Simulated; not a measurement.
All-electron atom: Cd4+ in [Kr] 4d8 (the NIST ground configuration). Calculated with a radial shooting solver on a logarithmic mesh with Libxc functionals: Dirac Kohn-Sham, PBE, spin-unpolarised, spherical densities, finite nucleus; open shells fill j = l - 1/2 first; Fermi nuclear charge, rms radius 4.6087 fm.

X-ray form factor f0, the Fourier transform of the density (f0(0) = 44):

sin(theta)/lambda (1/angstrom),f0 (electrons)
0.05,43.583
0.1,42.385
0.15,40.551
0.2,38.281
0.25,35.789
0.3,33.261
0.4,28.615
0.5,24.901
0.6,22.120
0.8,18.386
1,15.665
1.25,12.658
1.5,10.100
2,6.882

Timing: the calculation behind this took 0.15 s of wall time on one thread (processor not recorded).
